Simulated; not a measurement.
# Energy profile

The step: C₂H₇GaS ([CH3][CH2][GaH][SH]) → GaHS ([S][GaH]) + C₂H₆ (CC); bonds formed: C2–H5; bonds broken: Ga1–C2, S4–H5 (atoms numbered as in the saddle structure below).

| atom | x (Å) | y (Å) | z (Å) |
| --- | --- | --- | --- |
| Ga1 | -0.6948 | 0.1043 | 1.6313 |
| C2 | 0.5918 | -0.3546 | -0.0751 |
| C3 | -0.2172 | -0.0311 | -1.3234 |
| S4 | 0.4413 | 1.7818 | 2.2137 |
| H5 | 0.7853 | 0.7279 | 0.8700 |
| H6 | -1.8834 | -0.8814 | 1.7133 |
| H7 | 1.6491 | -0.0945 | -0.2228 |
| H8 | 0.6231 | -1.4285 | 0.1508 |
| H9 | -1.2489 | -0.3879 | -1.2484 |
| H10 | -0.2586 | 1.0487 | -1.4881 |
| H11 | 0.2122 | -0.4845 | -2.2211 |

Electronic energies by CCSD(T) at an estimated basis limit (MP2 extrapolated from triple and quadruple zeta, plus CCSD(T) − MP2 in triple zeta), on PBE0-D4/def2-TZVP structures; C2H7GaS, singlet; no counterpoise correction. Computed with an electronic-structure code (basis: def2-TZVPP and def2-QZVPP); correlated methods freeze the cores. Filled d shells of the heavier atoms are correlated. The def2 sets are not built for correlating such inner shells, so the correlated values are less sure here. Extrapolation: Hartree–Fock as exp(−7.88 √X), correlation as X^−2.97.

Q: Give the profile in kcal/mol, counted from the start structure. (An estimate is asked for; the value comes from the calculation.)

A: Computed:
```json
{"point": "start structure", "kcal/mol": "0.00"}
{"point": "saddle", "kcal/mol": "50.35"}
{"point": "end structure", "kcal/mol": "10.52"}
{"point": "separated: GaHS (linked as [S][GaH]; Ga1, S4, H6; singlet) + C2H6 (linked as [CH3][CH3]; C2, C3, H5, H7, H8, H9, H10, H11; singlet)", "kcal/mol": "12.70"}
```

T1 diagnostic: at most 0.019. The start structure is not quite a true minimum (one mode of 26i cm⁻¹).

For scale, one of the runs: CCSD(T)/def2-TZVPP, 250 basis functions, launched by `dft run in.yaml --threads 8 --pin off --events-out ev --progress --plain --max-ram 19148MiB`. Time: 64 s of wall clock on 8 CPU threads of an Intel Xeon Platinum 8259CL; the host was shared. Peak host memory: 5.2 GiB.
